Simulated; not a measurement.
Reaction (formal exchange of groups at the Se–Ge bond): `C[O][GeH]([CH3])[SeH]` + `F[SiH2]O[SiH3]` → `F[SiH]([SeH])O[SiH3]` + `C[O][GeH2][CH3]`

Calculated with an electronic-structure code (gas phase, PBE0-D4/def2-TZVP geometries, no zero-point term in ΔE). CBS: MP2 limit from def2 TZ/QZ plus the TZ coupled-cluster correction, frozen cores. DFT in def2-TZVPP. B3LYP here is the variant with VWN-RPA as its local correlation; programs differ in this. For Ge, Se outer-core shells are correlated without core-valence functions, which leaves a few kJ/mol of doubt a bond. Scalar relativity is left out up to krypton. One conformer a species, not always the lowest.

| level | ΔE (kcal/mol) |
| --- | --- |
| B3LYP-D4 | 1.7 |
| ωB97X-V | 1.0 |
| B2PLYP | 1.9 |
| r2SCAN | 0.6 |
| HF/def2-TZVPP | 2.3 |
| CCSD/def2-TZVPP | 1.9 |
| CCSD(T)/def2-TZVPP | 2.0 |
| SCS-MP2/def2-QZVPP | 1.9 |

What does CCSD(T)/CBS give? (An estimate is asked.)

Computed: +1.0 kcal/mol. The listed levels differ from it by 0.7, 0.0, 0.9, -0.4, 1.3, 0.9, 1.0, 0.9 kcal/mol.

Largest T1 diagnostic among the species: 0.011.

CCSD(T)/CBS has its own doubt, a few kJ/mol and more with outer-core shells, so smaller differences from it don't rank the levels.

Wall-clock times of runs on species here: PBE0-D4/def2-TZVP vibrational analysis (3 runs), 90 s to 2.3 min each. They ran on 2 to 4 threads of Intel Xeon 6975P-C (where recorded). Some shared hosts; development build.
